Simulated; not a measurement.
No22+, 80 electrons, occupied as [Hg].

Method: scalar-relativistic Kohn-Sham, PBE, spin-unpolarised, spherical densities, point nucleus; computed with a radial shooting solver on a logarithmic mesh with Libxc functionals.

Energy parts (eV):
part                       energy
total                  -991251.83
kinetic                1235063.54
electron-nucleus      -2529830.08
Hartree                 318471.47
exchange-correlation    -14956.77

Orbitals (lengths in bohr, moments of r in powers of bohr; r(max) is where P^2 peaks; r(90%) holds 90 % of the orbital's charge):
| orbital | occ. | eigenvalue (eV) | r(90%) | r(max) | <1/r> |
|---|---|---|---|---|---|
| 1s | 2 | -151013.5 | 0.0217 | 0.006595 | 151.4 |
| 2s | 2 | -29855.83 | 0.0763 | 0.04072 | 35.68 |
| 2p | 6 | -23794.09 | 0.0770 | 0.03613 | 27.62 |
| 3s | 2 | -8176.283 | 0.185 | 0.1163 | 12.96 |
| 3p | 6 | -6534.348 | 0.199 | 0.1221 | 10.75 |
| 3d | 10 | -5351.115 | 0.188 | 0.1004 | 9.833 |
| 4s | 2 | -2587.402 | 0.385 | 0.2577 | 5.689 |
| 4p | 6 | -2052.742 | 0.425 | 0.2811 | 4.830 |
| 4d | 10 | -1600.952 | 0.448 | 0.2832 | 4.357 |
| 4f | 14 | -1152.244 | 0.446 | 0.2408 | 4.024 |
| 5s | 2 | -986.6554 | 0.747 | 0.5178 | 2.701 |
| 5p | 6 | -806.5359 | 0.840 | 0.5782 | 2.316 |
| 5d | 10 | -639.5701 | 0.938 | 0.6309 | 2.032 |
| 6s | 2 | -492.1252 | 1.33 | 0.9641 | 1.442 |
| 6p | 0 | -422.7705 | 1.49 | 1.082 | 1.265 |
| 7s | 0 | -299.4404 | 2.10 | 1.607 | 0.9035 |

The highest occupied level is 6s at -492.13 eV. For comparison, the ionisation energy in NIST's Atomic Spectra Database is 496 eV (theoretical). In exact Kohn-Sham theory the highest level is minus the ionisation energy, but local and semilocal functionals leave it too shallow, through self-interaction and a potential that decays too fast; potentials with the right tail come closer. The density falls to 0.001 e/bohr^3 at r = 1.86 bohr. Summed over all electrons, <r^2> = 13.53 bohr^2, which gives a Langevin (diamagnetic) susceptibility term of -10.7 x 10^-6 cm^3/mol.

Beside tabulated values, note that scalar-relativistic runs lack spin-orbit coupling.

Time and hardware: the calculation behind this took 0.18 s on one thread (processor not recorded).
